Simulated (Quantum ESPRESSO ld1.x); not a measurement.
Results of a calculation; reference values are marked as such.
All-electron atom: Lr+ in [Rn] 5f14 6d1 7s1 (not the ground configuration). Code: ld1.x of Quantum ESPRESSO 7.5. Model: scalar-relativistic Kohn-Sham, PBE, spin-unpolarised, spherical densities, point nucleus. Some entries of the table are withheld. Estimate them.

orbital,occ.,eigenvalue (eV),<1/r> (bohr^-1)
1s,2,-154358,(1)
2s,2,-30206.8,36.47
2p,6,-23833.5,27.99
3s,2,-7894.13,(2)
3p,6,-6171.66,(3)
3d,10,-4953.50,9.951
4s,2,-2142.81,(4)
4p,6,-1584.20,4.888
4d,10,-1119.85,4.401
4f,14,-659.456,4.059
5s,2,-506.537,2.694
5p,6,-326.132,2.259
5d,10,(5),1.903
6s,2,-77.8500,1.141
6p,6,-36.6147,0.8579
5f,14,-18.5323,1.346
7s,1,-10.9664,0.3871
6d,1,-7.3485,0.4680

Answer. 
(1) 1s <1/r> (bohr^-1): 154.8
(2) 3s <1/r> (bohr^-1): 13.22
(3) 3p <1/r> (bohr^-1): 10.90
(4) 4s <1/r> (bohr^-1): 5.788
(5) 5d eigenvalue (eV): -164.828

The run behind this took 0.86 s of wall time on one thread (processor not recorded).
